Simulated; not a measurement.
Consider the formal hydrolysis of the Sn–C bond: `[F][SnH2][CH2]Cl` + H₂O → `[OH][SnH2][F]` + `CCl`.

Gas-phase electronic energies from the program, PBE0-D4/def2-TZVP geometries. CBS: MP2 limit from def2 TZ/QZ plus the TZ coupled-cluster correction, frozen cores. This one scheme is used for every species. Functionals use def2-TZVPP. B3LYP here is the variant with VWN-RPA as its local correlation; programs differ in this. HSE06 is defined as in plane-wave codes. Elements past krypton have def2 core potentials. For Sn outer-core shells are correlated without core-valence functions, which leaves a few kJ/mol of doubt a bond. Each species was taken in one conformer, which may not be the lowest.

| level | ΔE (kcal/mol) | difference from CCSD(T)/CBS |
| --- | --- | --- |
| LDA (SPW92) | -10.3 | 0.4 |
| PBE-D4 | -11.1 | -0.4 |
| revPBE-D4 | -11.1 | -0.4 |
| BLYP-D4 | -12.6 | -1.9 |
| r2SCAN-D4 | -12.7 | -2.0 |
| B97M-V | -14.0 | -3.3 |
| PBE0-D4 | -10.7 | 0.0 |
| r2SCANh-D4 | -12.3 | -1.6 |
| r2SCAN0-D4 | -11.8 | -1.1 |
| HSE06-D4 | -10.6 | 0.1 |
| BHLYP-D4 | -12.3 | -1.6 |
| CAM-B3LYP-D4 | -13.1 | -2.4 |
| ωB97X-V | -12.5 | -1.8 |
| ωB97M-V | -11.6 | -0.9 |
| PBE-QIDH | -11.2 | -0.5 |
| PBE | -12.0 | -1.3 |
| revPBE | -12.4 | -1.7 |
| BLYP | -14.3 | -3.6 |
| r2SCAN | -12.9 | -2.2 |
| PBE0 | -11.5 | -0.8 |
| B3LYP | -13.7 | -3.0 |
| r2SCANh | -12.5 | -1.8 |
| r2SCAN0 | -12.1 | -1.4 |
| HSE06 | -11.4 | -0.7 |
| BHLYP | -13.9 | -3.2 |
| CAM-B3LYP | -13.9 | -3.2 |
| LC-ωPBE | -12.6 | -1.9 |
| RPA@PBE/def2-TZVPP | -11.0 | -0.3 |
| HF/def2-SVP | -13.2 | -2.5 |
| MP2/def2-SVP | -12.8 | -2.1 |
| CCSD/def2-SVP | -12.3 | -1.6 |
| HF/def2-TZVPP | -15.2 | -4.5 |
| SCS-MP2/def2-TZVPP | -11.9 | -1.2 |
| CCSD/def2-TZVPP | -11.2 | -0.5 |
| CCSD(T)/def2-TZVPP | -10.9 | -0.2 |
| MP2/def2-QZVPP | -10.6 | 0.1 |
| SCS-MP2/def2-QZVPP | -11.9 | -1.2 |
| HF/CBS(def2) | -15.6 | -4.9 |
| MP2/CBS(def2) | -10.4 | 0.3 |
| CCSD/CBS(def2) | -11.1 | -0.4 |
| CCSD(T)/CBS | -10.7 | 0 |

Largest T1 diagnostic among the species: 0.014.

The D4 term adds +1.5 kcal/mol with B3LYP and +0.8 kcal/mol with PBE0; it sums over pairs of atoms, weighted by their polarisabilities, and B3LYP, whose exchange is more repulsive, gets the larger term. Leaving LDA and LC-ωPBE aside and taking each functional with its dispersion term where it has one, the values spread over 3.4 kcal/mol, from B97M-V to HSE06-D4. LDA lies +1.7 kcal/mol from PBE without D4. From r2SCAN to r2SCAN0 (25 % exact exchange), in def2-TZVPP and without D4, ΔE moves by +0.8 kcal/mol.

CCSD(T)/CBS has its own doubt, a few kJ/mol and more with outer-core shells, so smaller differences from it don't rank the levels.

Wall-clock times of runs on species here (3 to 8 atoms): revPBE-D4/def2-TZVPP single point (4 runs), 0.2 to 1.1 s each on 2 to 4 threads; LC-wPBE/def2-TZVPP single point, 1.2 s on 4 threads; HSE06-D4/def2-TZVPP single point, 1.6 s on 2 threads; r2SCAN0-D4/def2-TZVPP single point (4 runs), 0.4 to 2.6 s each on 2 to 4 threads; wB97M-V/def2-TZVPP single point (4 runs), 0.55 to 5 s each on 2 to 4 threads; PBE0-D4/def2-TZVP vibrational analysis (4 runs), 0.8 to 51 s each on 2 to 4 threads. They ran on AMD EPYC 7R13 or Intel Xeon 6975P-C (where recorded). Some hosts were shared, and the program was a development build.
